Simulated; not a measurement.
## One elementary step

Start structure (CH8BFO, singlet), relaxed at PBE0-D4/def2-TZVP:

```
12
angstrom
B -1.0371 -0.2595 0.0136
C -0.1127 -1.4867 -0.3541
H -0.9871 0.7122 -0.7237
H -2.1286 -0.4727 0.4634
H 0.3862 1.0859 1.0365
F -0.2655 0.4483 1.4338
H 2.0458 1.6341 -0.0130
O 1.1597 1.9538 0.1831
H -0.5403 -1.9819 -1.2347
H 0.9163 -1.2204 -0.6216
H -0.0706 -2.2393 0.4381
H 0.6337 1.8260 -0.6211
```

The step: CH₅B ([BH2][CH3]) + H₂O + HF → BH₂F ([BH2][F]) + CH₄ + H₂O; bonds formed: B1–F6, C2–H7, H5–O8; bonds broken: B1–C2, H5–F6, H7–O8. Program: an electronic-structure code. Basis: def2-TZVPP and def2-QZVPP. Cores are frozen in the correlated methods. Extrapolation: Hartree–Fock as exp(−7.88 √X), correlation as X^−2.97. Energies below are by CCSD(T) at an estimated basis limit (MP2 extrapolated from triple and quadruple zeta, plus CCSD(T) − MP2 in triple zeta).

Question: What are the electronic barrier and the energy of the step, from the start structure to the end structure? (Judge from chemistry; the value comes from the calculation.)

Answer: By the calculation: Barrier 18.56 kcal/mol; step energy -23.66 kcal/mol (downhill); reverse barrier, their difference, 42.22 kcal/mol. Barrier and step energy count from the start structure, the reverse barrier from the end structure.

The saddle point: One imaginary mode of 962i cm⁻¹.
| pair | start (Å) | saddle (Å) | end (Å) |
| --- | --- | --- | --- |
| B1–F6 | 1.76 | 1.48 | 1.32 |
| C2–H7 | 3.81 | 1.45 | 1.09 |
| H5–O8 | 1.44 | 1.02 | 0.96 |
| B1–C2 | 1.58 | 1.74 | 3.18 |
| H5–F6 | 0.99 | 1.49 | 2.18 |
| H7–O8 | 0.96 | 1.20 | 2.55 |

Zero-point energy (harmonic, PBE0-D4): ZPE is 59.97 kcal/mol at the start and 58.81 kcal/mol at the saddle, so the barrier goes from 18.56 to 17.40 kcal/mol.

No T1 diagnostic of these runs exceeds 0.011.

Labels in which every atom is bracketed show which atoms are joined, not bond orders.

For scale, one of the runs: CCSD(T)/def2-TZVPP, 236 basis functions, launched by `dft run in.yaml --threads 4 --pin off --events-out ev --progress --plain --max-ram 9574MiB`. Time: 100 s of wall clock on 4 CPU threads of an Arm Neoverse V2; the host was shared. Peak host memory: 4.7 GiB.
